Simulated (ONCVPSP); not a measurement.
# Configuration tests for palladium (ONCV)

* Element: palladium (Pd)
* Generator: ONCVPSP 4.0.1
* Type: optimised norm-conserving Vanderbilt (ONCV)
* Functional: PBE
* Relativity: fully relativistic
* Frozen core: [Ar] 3d10
* Valence charge: 18
* Reference configuration: 4s2 4p6 4d10
* Partial waves: 4s: rc 1.50 bohr, ncon 4, nbas 7, qcut 6 1/bohr, 2 projectors, debl 3.9 Ha; 4p: rc 1.50 bohr, ncon 4, nbas 8, qcut 7.9 1/bohr, 2 projectors, debl 3.7 Ha; 4d: rc 1.35 bohr, ncon 4, nbas 8, qcut 7 1/bohr, 1 projector
* Local potential: polynomial inside 0.85 bohr (lpopt 1, dvloc0 4 Ha)
* Core correction: Teter function, fcfact 2.25, rcfact 1.6

Open shells are filled in proportion to 2j + 1.

Energies are relative to the spin-unpolarised reference configuration 4s2 4p6 4d10; without spin polarisation the order of configurations can differ from experiment. Not all tests gave a result: 1 of 4 tests not solved or not reliable.

```tsv
valence configuration	charge	ΔE all-electron (eV)	error AE − PS (meV)
4s2 4p6 4d9	+1	9.120	+0.3
4s2 4p6 4d8	+2	29.939	+2.1
4s2 4p6 4d9 5s1	0	1.503	-1.0
```

The ONCVPSP run behind this needed 5.4 s on one thread (processor not recorded).
